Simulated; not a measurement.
The same molecule with X = B, Ga, In. PBE0-D4/def2-TZVP geometries, multiplicity 1.

Elements past krypton have def2 core potentials. Scalar relativity is left out up to krypton.

```json
{"X": "B", "molecule": "`CB(F)[SiH3]`", "mean X–C bond length / Å": "1.557", "mean X–F bond length / Å": "1.332", "mean X–Si bond length / Å": "2.045", "HOMO–LUMO gap (ωB97M-V/def2-TZVPP) / eV": "10.91", "LUMO energy (PBE/def2-TZVPP) / eV": "-2.19", "HOMO energy (PBE/def2-TZVPP) / eV": "-6.65"}
{"X": "In", "molecule": "`[CH3][In]([F])[SiH3]`", "mean X–C bond length / Å": "2.137", "mean X–F bond length / Å": "1.977", "mean X–Si bond length / Å": "2.561", "HOMO–LUMO gap (ωB97M-V/def2-TZVPP) / eV": "9.35", "LUMO energy (PBE/def2-TZVPP) / eV": "-2.42", "HOMO energy (PBE/def2-TZVPP) / eV": "-6.40"}
```

(1) Give the row for X = Ga, `[CH3][Ga]([F])[SiH3]`. (Best estimate.)

Results:

(1) The program gave:
```tsv
X	molecule	mean X–C bond length / Å	mean X–F bond length / Å	mean X–Si bond length / Å	HOMO–LUMO gap (ωB97M-V/def2-TZVPP) / eV	LUMO energy (PBE/def2-TZVPP) / eV	HOMO energy (PBE/def2-TZVPP) / eV
Ga	`[CH3][Ga]([F])[SiH3]`	1.958	1.772	2.409	9.93	-2.29	-6.53
```

From B to In the mean X–C bond length rises at each step, by 0.580 Å in all; the mean X–F bond length rises at each step, by 0.645 Å in all; the mean X–Si bond length rises at each step, by 0.516 Å in all; the HOMO–LUMO gap (ωB97M-V/def2-TZVPP) falls at each step, by 1.56 eV in all; the LUMO energy (PBE/def2-TZVPP) falls at each step, by 0.23 eV in all; the HOMO energy (PBE/def2-TZVPP) rises at each step, by 0.25 eV in all. Bonds lengthen as the atom grows down the group.

Positive LUMOs are unbound, so they and the gaps depend on the basis.

Wall-clock times of runs on species here (10 atoms): PBE0-D4/def2-TZVPP single point (3 runs), 1.6 to 3.4 s each; B97M-V/def2-TZVPP single point (3 runs), 3.6 to 12 s each; wB97M-V/def2-TZVPP single point (3 runs), 5.5 to 16 s each; PBE0-D4/def2-TZVP relaxation (3 runs), 19 to 34 s each; PBE0-D4/def2-TZVP vibrational analysis (3 runs), 67 s to 2.4 min each. They ran on 2 to 4 threads (processor not recorded). The program was a development build.
